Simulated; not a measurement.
Consider the formal exchange of groups at a Ga–O bond: `[OH][Ga]([F])[SH]` + `CC=S` → `[F][GaH][SH]` + `CC(O)=S`.

Calculated with an electronic-structure code (gas phase, PBE0-D4/def2-TZVP geometries, no zero-point term in ΔE). CBS: MP2 limit from def2 TZ/QZ plus the TZ coupled-cluster correction, frozen cores. DFT in def2-TZVPP. B3LYP here is the variant with VWN-RPA as its local correlation; programs differ in this. For Ga outer-core shells are correlated without core-valence functions, which leaves a few kJ/mol of doubt a bond. Scalar relativity is left out up to krypton. One conformer a species, not always the lowest.

```tsv
level	ΔE (kJ/mol)	difference from CCSD(T)/CBS
PBE-D4	27.2	-26.6
r2SCAN-D4	31.7	-22.1
PBE0-D4	31.4	-22.4
B3LYP-D4	39.2	-14.6
ωB97M-V	37.8	-16.0
B2PLYP	47.6	-6.2
PBE	27.9	-25.9
PBE0	31.9	-21.9
B3LYP	40.3	-13.5
HF/def2-TZVPP	50.0	-3.8
SCS-MP2/def2-TZVPP	59.9	6.1
CCSD/def2-TZVPP	56.8	3.0
SCS-MP2/def2-QZVPP	59.8	6.0
HF/CBS(def2)	50.8	-3.0
MP2/CBS(def2)	56.5	2.7
CCSD/CBS(def2)	55.8	2.0
CCSD(T)/CBS	53.8	0
```

Largest T1 diagnostic among the species: 0.017.

In def2-TZVPP, CCSD(T) changes the Hartree–Fock value by +4.9 kJ/mol (the triples alone add −2.0 kJ/mol) and MP2 changes it by +7.6 kJ/mol. From PBE to PBE0 (25 % exact exchange), in def2-TZVPP and without D4, ΔE moves by +4.0 kJ/mol.

CCSD(T)/CBS has its own doubt, a few kJ/mol and more with outer-core shells, so smaller differences from it don't rank the levels.

Wall-clock times of runs on species here (5 to 8 atoms): PBE-D4/def2-TZVPP single point (4 runs), 1 to 6.5 s each; PBE0-D4/def2-TZVP vibrational analysis (3 runs), 28 to 98 s each. They ran on 2 to 4 threads of AMD EPYC 7R13 or Arm Neoverse V1 (where recorded). Some hosts were shared, and the program was a development build.
